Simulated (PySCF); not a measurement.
Species: Ge(SH)2Me2, C2H8GeS2.
Structure used (PBE0-D3(BJ)/def2-SVP), in Å, numbered top down from 1:
```xyz
13
C2H8GeS2 angstrom
Ge     0.2031   -0.0026    0.1506
S      0.1832    0.0722    2.3858
H      0.9048   -1.0608    2.5269
S      2.3078   -0.1049   -0.6000
H      2.7089    1.0031    0.0589
C     -0.6777    1.6319   -0.4275
H     -1.7362    1.6171   -0.1286
H     -0.6115    1.7123   -1.5221
H     -0.1915    2.5082    0.0234
C     -0.6419   -1.6220   -0.5161
H     -0.0866   -2.5060   -0.1721
H     -0.6584   -1.6172   -1.6160
H     -1.6734   -1.6834   -0.1410
```

The closed-shell ground state was solved at several levels (PySCF, density fitting, gas phase). Relativistic effects, spin–orbit coupling among them, are left out although an element past zinc is present.

```
                          level  basis functions  total energy (Eh)  HOMO (eV)  LUMO (eV)  gap (eV)  dipole (D)
B3LYP/pcSseg-1 (pcSseg-2 on Ge)              185         -2954.5837      -6.78      -0.12      6.66        1.37
  PBE/pcSseg-1 (pcSseg-2 on Ge)              185         -2953.7246      -5.81      -0.82      4.99        1.35
 PBE0/pcSseg-1 (pcSseg-2 on Ge)              185         -2953.8503      -7.04       0.11      7.15        1.38
```

(1) Estimate the row for PBE0/def2-SVPD, a basis of 196 functions; the other rows only guide the guess.

(2) Over all these levels, which gives the widest orbital gap and which the narrowest?

(3) In the pcSseg-1 (pcSseg-2 on Ge) basis, how does the gap go with the fixed share of exact exchange?

(4) How far do the dipole and the HOMO energy spread over the levels?

Results:

(1) Total energy -2953.3017 Eh, HOMO -7.09 eV, LUMO -0.15 eV, gap 6.94 eV, dipole 1.53 D.

(2) PBE0/pcSseg-1 (pcSseg-2 on Ge) (global hybrid, 25 % exact exchange) has the widest, 7.15 eV, and PBE/pcSseg-1 (pcSseg-2 on Ge) (GGA) the narrowest, 4.99 eV. The two share the basis. From the narrowest to the widest the HOMO moves by -1.23 eV and the LUMO by +0.93 eV.

(3) PBE (0 %) 4.99 eV; B3LYP (20 %) 6.66 eV; PBE0 (25 %) 7.15 eV. Each rise in the share widens the gap here.

(4) The dipole runs from 1.35 to 1.53 D (mean 1.41 D) and the HOMO from -7.09 to -5.81 eV.

One conformer stands for the species.

Wall-clock times with 13 atoms in the input: B3LYP/pcSseg-1 Ge:pcSseg-2 NMR shielding, 52 s; PBE/pcSseg-1 Ge:pcSseg-2 NMR shielding, 74 s; PBE0/pcSseg-1 Ge:pcSseg-2 NMR shielding, 83 s; TDDFT PBE0/def2-SVPD, 1.7 min. They ran on one thread of Intel Xeon at 2.5 GHz. The times give a sense of scale, and aren't a controlled comparison. The hosts were shared with other jobs, which can slow a run.
